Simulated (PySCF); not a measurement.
Bonds: Cr1-C2, Cr1-C3, Cr1-C4, Cr1-C5, Cr1-C6, Cr1-Sn12, Cr1-C25, Cr1-C27, Cr1-C29, C2-C3, C2-C6, C3-C4, C4-C5, C5-C6, Sn12-C13, Sn12-C14, Sn12-C15, C25-O26, C27-O28, C29-O30. C2 carries H7; C3 carries H8; C4 carries H9; C5 carries H10; C6 carries H11; C13 carries H16, H17, H18; C14 carries H19, H20, H21; C15 carries H22, H23, H24.

- shielding tensors at PBE0/pcSseg-1 (pcSseg-2 on Cr, def2-TZVP on Sn) (GIAO)
- coordinates at the PBE0-D3(BJ)/def2-SVP level
- run in PySCF
- gas phase, single conformer, scalar relativity only through the core potential, one averaged value for each set of equivalent atoms

Shifts are taken against calculated references (same method and geometry level): TMS for ¹³C and ¹H; ⁵³Cr vs CrO4 2-; ¹⁷O vs H2O.

| atoms | nucleus | count | δ (ppm) |
| --- | --- | --- | --- |
| C27 | ¹³C | 1 | 254.2 |
| C25/C29 | ¹³C | 2 | 249.0 |
| C13/C14/C15 | ¹³C | 3 | -3.2 |
| O28 | ¹⁷O | 1 | ? |
| H7/H8/H9/H10/H11 | ¹H | 5 | ? |
| H16/H17/H18/H19/H20/H21/H22/H23/H24 | ¹H | 9 | ? |
| Cr1 | ⁵³Cr | 1 | -1867 |
| O26/O30 | ¹⁷O | 2 | 441.5 |
| C2/C3/C4/C5/C6 | ¹³C | 5 | 88.7 |

Task: Complete the table.

Result: 
- H7/H8/H9/H10/H11: 4.37 ppm, hydrogen on a carbon bonded to 2 C, Cr
- H16/H17/H18/H19/H20/H21/H22/H23/H24: 0.36 ppm, hydrogen on a carbon bonded to Sn
- O28: 448.3 ppm, oxygen bonded to C

Sn is described by an effective core potential, so it has no shielding of its own here; spin–orbit effects on the atoms bonded to it, which can be large, are absent, and the values of these neighbours are rough. Shifts are as computed, not scaled to solution data. Of 1328 compounds with measured shifts, 309 miss one by over three times the rms of a fit or turn the order of signals round; such compounds aren't used in these exercises. Signals without a measured value on file couldn't be tested in this way. Unscaled 17O shifts of doubly bonded oxygen tend to come out too high, by tens of ppm or more. Experimental scales use liquid or dissolved standards, which lie at an offset from isolated H2O (liquid H2O: subtract about 36 ppm).

Run time: the PySCF run behind this (30 atoms in its input) took 5 min on 2 threads of Intel Xeon Platinum 8259CL, with a peak memory of 4.4 GiB. The host was shared, so the time is rough.
